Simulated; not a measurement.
Input file:

```yaml
crystal:
  periodic: [false, false, false]
  atoms:
    - { symbol: B, position_ang: [0.06504, 0.299019, 0.043883] }
    - { symbol: Cl, position_ang: [-0.05359, 0.58738, 1.846724] }
    - { symbol: F, position_ang: [1.215589, 0.502871, -0.568939] }
    - { symbol: F, position_ang: [-1.043194, 0.05682, -0.638662] }
    - { symbol: S, position_ang: [0.330849, -2.725804, 0.616154] }
    - { symbol: H, position_ang: [-0.95091, -2.98414, 0.234711] }
    - { symbol: H, position_ang: [-0.081584, -1.985045, 1.709528] }
basis:
  gaussian: { orbitals: "6-31G*" }
hamiltonian:
  xc: pbe
  dispersion: d4
relax:
  f_tol: 0.03
  max_steps: 50
```

Run as:

```bash
$ dft run input.yaml --threads 2 --pin off --max-ram 3072MiB --backend cpu --events-out ev --progress --plain --runs-dir out
```

Hardware: 2 threads of Arm Neoverse V1, with other jobs on the host.

Q: Roughly how long does this run take, and how much memory?

A: 23 s, with a peak of 0.14 GiB, for 14 ionic steps.
